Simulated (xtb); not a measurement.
xtb input:

```bash
xtb mol.xyz --gfn 2 --sp --chrg -1 --uhf 0
```
mol.xyz:
```
5

O     -0.35430591     1.36020506     0.13305980
S     -0.23161050    -0.04337790    -0.35678804
O     -0.87606018    -1.00492282     0.56807944
O      1.48814623    -0.30474803    -0.07230899
H      1.64352704     0.28977270     0.67796676
```

What final total energy does it print?

-16.19431 Eh (GFN2-xTB).
